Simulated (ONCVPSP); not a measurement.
Plane-wave convergence, ONCV potential for Ti

| Quantity | Value |
| --- | --- |
| Element | Ti |
| Generator | ONCVPSP 4.0.1 |
| Type | optimised norm-conserving Vanderbilt (ONCV) |
| Functional | LDA (Perdew-Zunger) |
| Relativity | scalar-relativistic |
| Frozen core | [Ar] |
| Valence charge | 4 |
| Reference configuration | 3d2 4s1 (charge +1) |
| Partial waves | 4s: rc 2.80 bohr, ncon 4, nbas 7, qcut 2.6 1/bohr, 2 projectors, debl 1.2 Ha; p scattering state at 0.1 Ha: rc 2.75 bohr, ncon 4, nbas 7, qcut 3.1 1/bohr, 2 projectors, debl 1.4 Ha; 3d: rc 1.50 bohr, ncon 4, nbas 9, qcut 11.2 1/bohr, 2 projectors, debl 3.7 Ha |
| Local potential | polynomial inside 1.20 bohr (lpopt 5, dvloc0 4 Ha) |
| Core correction | polynomial model core, fcfact 0.15 |

In the p channel the program set the typed energies aside and used 0.050, 1.450 Ha.

Question: For each optimised wave give the share of its norm inside rc, the residual kinetic energy above qcut (Ha) and the cutoffs (Ha) for errors of 10, 1, 0.1 and 0.01 mHa per electron.

Answer:

```
         wave  norm inside rc  residual KE  10 mHa  1 mHa  0.1 mHa  0.01 mHa
           4s           0.411      3.9e-04     1.8    2.9      6.5      13.6
s projector 2           0.139      3.2e-03     2.9    4.2     10.8      20.4
p projector 1           0.146      2.2e-05     0.9    2.9      4.1       6.0
p projector 2           0.163      3.6e-03     4.1   13.8     25.9      31.8
           3d           0.589      1.2e-07    33.9   42.3     49.1      54.4
d projector 2           0.128      3.3e-06    38.7   47.7     54.6      59.8
```

The occupied waves need 42 Ha and 49 Ha for 1 and 0.1 mHa. Note: ghosts flagged at negative energy: s at -2.42 eV; GHOST(+) flagged for p at 64.6 eV. A true bound ghost makes a file unfit for plane-wave use. 1 of 4 tests not solved or not reliable.

Timing: the ONCVPSP run behind this took 3.7 s of wall time on one thread (processor not recorded).
